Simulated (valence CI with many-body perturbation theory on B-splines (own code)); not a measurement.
Values are calculated unless marked as measured or tabulated.
# Sensitivity of CI+MBPT for Cf LXVI

Level of theory: valence CI with perturbative core correlation (CI+MBPT): five valence electrons over a frozen Dirac-Fock core [Ar] 3d10, radial functions for each j: 6 s, 6 p, 5 d, 3 f, 1 g, with the one-electron correlation potential Σ1 (screened to all orders), the two-electron term Σ2, the three-electron term Σ3, Breit, model QED; selected single and double excitations, second order for the rest, scaled by the run's own slope (own B-spline code, finite nucleus).

No measured spectrum was set against this ion. As an estimate, large intervals hold to a few tenths of a per cent, small ones and those within an open d or f shell to about a per cent. Among the levels kept, up to 410 cm⁻¹ of a level comes from second order outside the variational space, and about a tenth of that is noise between levels of different J, which matters for small intervals.

The reference run has the lowest level (4s^2 4p1/2^2 4p3/2) J=3/2 and an ionisation energy of 4576.10 eV. Its largest variational space holds 10000 state functions.

Levels are named by their leading jj configuration (3d3/2^4 stands for four electrons in 3d with j = 3/2), which in mixed levels can hold well under half, so a name can repeat and another be missing. Letters in brackets count levels of one name in rising energy.

Changed runs:
A. screening of Σ1 on → off
B. highest l with Σ1, explicit Σ2 and valence Breit (higher l get mean screening factors) 3 → 1
C. box radius (bohr) 1.7365 → 1.23
D. Davidson iteration limit 60 → 2 (bad on purpose)

Excitation energies of the reference run in cm⁻¹, and shifts in cm⁻¹:

| Level | Reference | A | B | C | D |
| --- | --- | --- | --- | --- | --- |
| (4s^2 4p1/2^2 4d3/2) J=3/2 | 1960550 | -95 | -72965 | +1.8 | 0 |
| (4s^2 4p1/2^2 4d5/2) J=5/2 | 2756230 | -14 | -74926 | +1.7 | +0.1 |
| (4s^2 4p1/2 4p3/2^2) J=3/2 | 3463350 | +211 | +88 | +1.0 | 0 |
| (4s^2 4p1/2 4p3/2^2) J=5/2 | 3525610 | +210 | +71 | +0.8 | +0.1 |
| (4s^2 4p1/2 4p3/2^2) J=1/2 | 3609670 | +211 | -29 | +0.9 | 0 |
| (4s 4p1/2^2 4p3/2^2) J=5/2 | 4820650 | +162 | -1552 | +1.4 | +0.1 |
| (4s^2 4p1/2^2 4f5/2) J=5/2 | 4889590 | +125 | -80668 | +1.8 | +0.1 |
| (4s 4p1/2^2 4p3/2^2) J=1/2 | 5006320 | +161 | -3437 | +1.6 | -0.1 |
| (4s 4p1/2^2 4p3/2^2) J=3/2 | 5021310 | +159 | -6777 | +1.5 | +0.1 |
| (4s^2 4p1/2^2 4f7/2) J=7/2 | 5135250 | +173 | -82673 | +2.1 | +0.1 |
| (4s^2 4p1/2 4p3/2 4d3/2) J=5/2 [a] | 5409250 | +115 | -71272 | +2.6 | +0.1 |
| (4s^2 4p1/2 4p3/2 4d3/2) J=3/2 [a] | 5420600 | +116 | -71404 | +2.6 | +0.1 |
| Ionisation energy (eV) | 4576.10 | +0.06 | -0.038 | +0.0005 | 0 |

Run D: The Davidson iterations stopped at their limit.

Cost: 4 timed runs behind this took 20 to 29 s of wall time each, on one thread of Arm Neoverse V2. The hosts were shared with other jobs.
